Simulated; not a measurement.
Am I, configuration [Rn] 5f7 7s1 7p1 (not the ground configuration).

All-electron calculation, Dirac Kohn-Sham, PBEsol, spin-unpolarised, spherical densities, finite nucleus; open shells are shared between the two j in proportion to 2j + 1; Fermi nuclear charge, rms radius 5.9048 fm. Program: a radial shooting solver on a logarithmic mesh with Libxc functionals.

Energy parts (hartree):
part                       energy
total                 -30488.6098
kinetic                37945.3520
electron-nucleus      -79256.9113
Hartree                11323.6679
exchange-correlation    -500.7185

Orbitals (lengths in bohr, moments of r in powers of bohr; r(max) is where P^2 peaks):
| orbital | occ. | eigenvalue (hartree) | <1/r> | r(max) | <r> | <r^2> | small-component weight |
|---|---|---|---|---|---|---|---|
| 1s1/2 | 2 | -4595.115 | 129.7 | 0.007667 | 0.01302 | 0.0002393 | 1.37e-01 |
| 2s1/2 | 2 | -868.8699 | 33.05 | 0.04624 | 0.05381 | 0.003504 | 3.25e-02 |
| 2p1/2 | 2 | -839.9003 | 33.07 | 0.03266 | 0.04334 | 0.002393 | 3.28e-02 |
| 2p3/2 | 4 | -674.8300 | 23.65 | 0.04199 | 0.05398 | 0.003553 | 2.73e-02 |
| 3s1/2 | 2 | -221.5960 | 11.99 | 0.1307 | 0.1403 | 0.02268 | 1.12e-02 |
| 3p1/2 | 2 | -208.1426 | 11.91 | 0.1207 | 0.1314 | 0.02028 | 1.12e-02 |
| 3p3/2 | 4 | -169.7914 | 9.415 | 0.1391 | 0.1505 | 0.02636 | 9.60e-03 |
| 3d3/2 | 4 | -148.2939 | 9.320 | 0.1067 | 0.1295 | 0.01969 | 9.50e-03 |
| 3d5/2 | 6 | -140.6506 | 8.833 | 0.1115 | 0.1351 | 0.02130 | 9.10e-03 |
| 4s1/2 | 2 | -57.49853 | 5.145 | 0.2904 | 0.3040 | 0.1045 | 4.13e-03 |
| 4p1/2 | 2 | -51.32738 | 5.040 | 0.2858 | 0.3015 | 0.1037 | 4.03e-03 |
| 4p3/2 | 4 | -41.16336 | 4.182 | 0.3213 | 0.3389 | 0.1304 | 3.41e-03 |
| 4d3/2 | 4 | -31.29514 | 4.006 | 0.3085 | 0.3342 | 0.1287 | 3.20e-03 |
| 4d5/2 | 6 | -29.44492 | 3.835 | 0.3185 | 0.3452 | 0.1371 | 3.05e-03 |
| 4f5/2 | 6 | -16.45119 | 3.581 | 0.2687 | 0.3314 | 0.1282 | 2.71e-03 |
| 4f7/2 | 8 | -15.95567 | 3.517 | 0.2731 | 0.3367 | 0.1322 | 2.65e-03 |
| 5s1/2 | 2 | -12.94200 | 2.308 | 0.5979 | 0.6270 | 0.4397 | 1.37e-03 |
| 5p1/2 | 2 | -10.47646 | 2.198 | 0.6128 | 0.6493 | 0.4737 | 1.27e-03 |
| 5p3/2 | 4 | -7.97171 | 1.875 | 0.6854 | 0.7292 | 0.5970 | 1.05e-03 |
| 5d3/2 | 4 | -4.34418 | 1.653 | 0.7345 | 0.8092 | 0.7440 | 8.50e-04 |
| 5d5/2 | 6 | -3.97133 | 1.587 | 0.7580 | 0.8373 | 0.7967 | 8.01e-04 |
| 6s1/2 | 2 | -1.91321 | 0.9627 | 1.268 | 1.390 | 2.160 | 3.28e-04 |
| 6p1/2 | 2 | -1.19842 | 0.8498 | 1.381 | 1.556 | 2.728 | 2.60e-04 |
| 6p3/2 | 4 | -0.80782 | 0.7094 | 1.589 | 1.819 | 3.737 | 1.89e-04 |
| 7s1/2 | 1 | -0.17837 | 0.3159 | 3.361 | 3.973 | 17.90 | 3.68e-05 |
| 5f5/2 | 3 | -0.17136 | 1.028 | 0.9491 | 1.329 | 2.244 | 3.67e-04 |
| 5f7/2 | 4 | -0.12877 | 0.9914 | 0.9693 | 1.388 | 2.490 | 3.45e-04 |
| 7p1/2 | 0.333333 | -0.07823 | 0.2346 | 4.404 | 5.279 | 31.87 | 1.89e-05 |
| 7p3/2 | 0.666667 | -0.05566 | 0.1986 | 5.202 | 6.186 | 43.65 | 1.36e-05 |

The highest occupied level is 7p3/2 at -1.515 eV. Summed over all electrons, <r^2> = 115.5 bohr^2, which gives a Langevin (diamagnetic) susceptibility term of -91.5 x 10^-6 cm^3/mol. The density falls to 0.001 e/bohr^3 at r = 5.33 bohr. The electron density at the nucleus is 7.871e+06 e/bohr^3.

The run behind this took 0.24 s on one thread (processor not recorded).
